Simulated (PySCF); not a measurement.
Input of a response calculation (the driver script's job line, then coordinates in Å):

```
{"job": {"kind": "uv", "xc": "CAM-B3LYP", "basis": "def2-SVPD", "ip": false, "nstates": 15}, "charge": 0, "multiplicity": 1}
Ga     0.740432    -1.164589    -1.704155
C      1.388058    -2.237088    -3.215928
Se    -1.419839    -1.696245    -1.010328
Ga    -1.983679    -0.415705     0.853082
C     -3.766670    -0.778789     1.590585
Se    -0.767947     1.238862     1.955275
Ga     1.265177     1.589373     0.875950
C      2.369160     3.017938     1.646634
Se     2.209720     0.471196    -0.936109
H      2.474911    -2.137435    -3.344294
H      0.891813    -1.888982    -4.135851
H      1.129382    -3.296437    -3.071932
H     -3.872624    -0.356296     2.599603
H     -3.954257    -1.862212     1.624281
H     -4.526860    -0.323075     0.936476
H      3.032687     2.586300     2.412752
H      2.995355     3.489524     0.875571
H      1.738852     3.780601     2.126127
```

Output:

```
coarse grid: 82032 points
cycle   1  E = -13098.0209889636  dE = -3.338e+00  |g| = 9.839e-01  |ddm| = 5.904e+00
cycle   2  E = -13097.9969111813  dE =  2.408e-02  |g| = 1.141e+00  |ddm| = 2.880e+00
cycle   3  E = -13098.1819412941  dE = -1.850e-01  |g| = 7.196e-02  |ddm| = 1.668e+00
cycle   4  E = -13098.1827344981  dE = -7.932e-04  |g| = 1.423e-02  |ddm| = 1.204e-01
cycle   5  E = -13098.1828199959  dE = -8.550e-05  |g| = 7.003e-03  |ddm| = 5.321e-02
cycle   6  E = -13098.1828343402  dE = -1.434e-05  |g| = 1.257e-03  |ddm| = 1.252e-02
cycle   7  E = -13098.1828350852  dE = -7.450e-07  |g| = 2.782e-04  |ddm| = 3.783e-03
final grid: 161064 points
cycle   8  E = -13098.1826130263  dE = -8.627e-08  |g| = 2.375e-04  |ddm| = 4.847e-03
cycle   9  E = -13098.1826130298  dE = -3.522e-09  |g| = 2.106e-04  |ddm| = 7.196e-04
cycle  10  E = -13098.1826130341  dE = -4.278e-09  |g| = 1.787e-05  |ddm| = 2.773e-04
cycle  11  E = -13098.1826130342  dE = -6.548e-11  |g| = 1.314e-05  |ddm| = 5.101e-05
converged SCF energy = -13098.1826130342

Static polarisability (au): isotropic 215.263, principal 136.391 254.012 255.387

Singlet excitations
state   eV       nm        f      main configurations
  1   4.9279    251.6   0.00008   H-1->L 0.48, H->L+1 0.46
  2   5.2226    237.4   0.02034   H->L 0.13, H-2->L+1 0.13, H-3->L 0.13
  3   5.2605    235.7   0.01795   H->L 0.15, H->L+2 0.14, H-1->L+1 0.11
  4   5.2771    234.9   0.02448   H-1->L 0.20, H->L+1 0.19, H-1->L+4 0.10
  5   5.2887    234.4   0.00610   H-1->L+2 0.29, H->L+3 0.24, H->L+2 0.16
  6   5.3058    233.7   0.02607   H->L+2 0.19, H-1->L+2 0.17, H->L 0.11
  7   5.4049    229.4   0.00527   H-2->L 0.19, H-1->L+4 0.10, H->L+3 0.09
  8   5.4068    229.3   0.00704   H-1->L+4 0.18, H->L+3 0.14, H-3->L 0.11
  9   5.4704    226.6   0.00130   H-3->L+1 0.35, H-2->L+1 0.20, H-2->L 0.19
 10   5.4738    226.5   0.00008   H-2->L+1 0.30, H-3->L 0.24, H-3->L+1 0.20
 11   5.6358    220.0   0.00347   H-1->L+1 0.36, H->L 0.33
 12   5.7012    217.5   0.01646   H->L+3 0.22, H-1->L+2 0.18, H-4->L+3 0.13
 13   5.7098    217.1   0.09481   H-1->L+3 0.21, H->L+4 0.19, H-4->L+2 0.19
 14   5.7348    216.2   0.00051   H->L+2 0.21, H->L+4 0.15, H-1->L+3 0.15
 15   5.7982    213.8   0.00250   H-5->L 0.24, H-6->L+1 0.23, H-8->L+1 0.09

Triplet excitations (Tamm-Dancoff, eV): 4.6717 4.7737 4.7862 4.9570
```

Method: TDDFT CAM-B3LYP/def2-SVPD, vertical, gas phase, core orbitals frozen in the response (PySCF 2.14.0, density-fitted response routines). The structure is a single PBE0-D3(BJ)/def2-SVP conformer in the gas phase; no vibrational or solvent corrections. Relativistic effects, spin–orbit coupling among them, are left out although an element past zinc is present.

Which orbital energies lie behind H and L?

HOMO -8.38 eV and LUMO -0.37 eV, a gap of 8.02 eV; state 1 differs from that by -3.09 eV.

Give the energy of state 3 in hartree, cm⁻¹ and kJ/mol.

0.19332 hartree, 42429 cm⁻¹, 507.6 kJ/mol.

What transition dipole goes with state 13?

|μ|² = 3f / (2ΔE) = 3 × 0.0948 / (2 × 0.2098) = 0.678 au, so |μ| = 2.09 D.

How much of the mean polarisability do the listed states account for?

The sum over states Σ f/ΔE² (ΔE in hartree) gives 5.55 au, 3% of the total; the rest comes from higher roots of the same response equations.

Give the mean polarisability in Å³.

215.26 au × 0.148185 = 31.90 Å³.

The SCF starts on a coarse grid; the energy jumps when the final grid takes over, and dE counts afresh there. H and L stand for HOMO and LUMO.

Run time: the TDDFT CAM-B3LYP/def2-SVPD run behind this (18 atoms in its input) took 2.5 min of wall time on 2 threads of AMD EPYC 9R45, with a peak memory of 3.7 GiB. The host was shared with other jobs.
